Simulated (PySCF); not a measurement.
## Telling isomers of C7H9NOSi apart by NMR

Theoretical values (PySCF): GIAO PBE0/pcSseg-1 shieldings, coordinates at the GFN2-xTB level. One averaged value for each set of equivalent atoms, one conformer, relativity neglected, isolated molecule.

Shifts are taken against calculated references (same method and geometry level): $^{1}$H (σref 31.72) and $^{13}$C (σref 186.93) against TMS. Where no couplings were computed, multiplicities follow the n + 1 count of equivalent neighbours, and m marks all less simple cases (inequivalent or close neighbours, rings, F or P nearby). Shifts are as computed. Against solution values, carbons near 30 ppm lie about +3 ppm off and those near 130 ppm about +5 ppm. Of 1211 compounds with measured shifts, 218 miss one by over three times the rms of a fit or turn the order of signals round; such compounds aren't used in these exercises.

(1) Tabulate the signals of `N#CCCOC1=C[SiH2]C=C1`, `C#C[SiH2]Cc1ncoc1C`, `C/C(C=O)=C/C=C\[SiH2]C#N`, `N#C/C=C\C1=CC[SiH2]CO1`, `CCC1=C[SiH2]C(C#N)=CO1` and their relative energies.

(2) What is the quickest way to tell C/C(C=O)=C/C=C\[SiH2]C#N from N#C/C=C\C1=CC[SiH2]CO1?

(3) What is the quickest way to tell N#CCCOC1=C[SiH2]C=C1 from CCC1=C[SiH2]C(C#N)=CO1?

(4) What is the quickest way to tell C#C[SiH2]Cc1ncoc1C from C/C(C=O)=C/C=C\[SiH2]C#N?

## Answers

(1) 
| SMILES | carbon types | δC | δH | E rel. (kcal/mol) |
| --- | --- | --- | --- | --- |
| N#CCCOC1=C[SiH2]C=C1 | 2×C 3×CH 2×CH2 | 177.8, 154.9, 138.4, 120.6, 86.3, 67.4, 18.7 | 7.01 (d, 1H), 6.48 (m, 1H), 4.78 (m, 2H), 4.20 (t, 1H), 4.11 (t, 2H), 2.74 (t, 2H) | 14.0 |
| C#C[SiH2]Cc1ncoc1C | 3×C 2×CH 1×CH2 1×CH3 | 153.5, 150.4, 139.5, 104.5, 88.8, 14.8, 14.4 | 7.57 (s, 1H), 4.53 (m, 2H), 2.56 (s, 3H), 2.34 (t, 2H), 1.79 (t, 1H) | 16.1 |
| C/C(C=O)=C/C=C\[SiH2]C#N | 2×C 4×CH 1×CH3 | 192.8, 152.4, 148.8, 147.4, 126.9, 124.2, 21.6 | 10.71 (s, 1H), 8.53 (m, 1H), 7.81 (d, 1H), 6.00 (m, 1H), 4.78 (d, 2H), 2.11 (s, 3H) | 10.5 |
| N#C/C=C\C1=CC[SiH2]CO1 | 2×C 3×CH 2×CH2 | 160.7, 153.3, 122.2, 115.9, 101.3, 54.9, 7.1 | 6.39 (d, 1H), 5.32 (t, 1H), 5.17 (d, 1H), 4.34 (m, 2H), 4.14 (m, 2H), 1.76 (m, 2H) | 15.5 |
| CCC1=C[SiH2]C(C#N)=CO1 | 3×C 2×CH 1×CH2 1×CH3 | 176.7, 171.2, 122.5, 95.2, 85.4, 37.9, 17.7 | 7.71 (s, 1H), 5.13 (t, 1H), 4.97 (m, 2H), 2.30 (q, 2H), 1.25 (t, 3H) | 0.0 |

Energies are electronic energies at PBE0/pcSseg-1 on these geometries, without zero-point or thermal terms, each for the one conformer computed, which needn't be the lowest.

(2) Both give the same number of carbon signals, but DEPT or the intensities differ. The first has an allylic methyl carbon (CH3) at 21.6 ppm, the second an sp3 CH2 bonded to O and Si at 54.9 ppm. Their most deshielded carbons lie at 192.8 and 160.7 ppm. In the proton spectra the most deshielded non-exchanging signals are 10.71 (s, 1H) and 6.39 (d, 1H).

(3) Both give the same number of carbon signals, but DEPT or the intensities differ. The first has an alkene CH at 138.4 ppm, the second a methyl carbon (CH3) at 17.7 ppm. Their most deshielded carbons lie at 177.8 and 176.7 ppm. In the proton spectra the most deshielded non-exchanging signals are 7.01 (d, 1H) and 7.71 (s, 1H).

(4) Both give the same number of carbon signals, but DEPT or the intensities differ. The first has an sp3 CH2 bonded to Si, on an aromatic ring at 14.8 ppm, the second an aldehyde carbonyl carbon (CH) at 192.8 ppm. Their most deshielded carbons lie at 153.5 and 192.8 ppm. In the proton spectra the most deshielded non-exchanging signals are 7.57 (s, 1H) and 10.71 (s, 1H).

Timing: 5 timed runs behind this (PBE0/pcSseg-1 NMR shielding; inputs of 19 atoms) took 53 to 69 s of wall time each (median 58 s), on one thread of Arm Neoverse V1. The hosts were shared, so the times are rough.
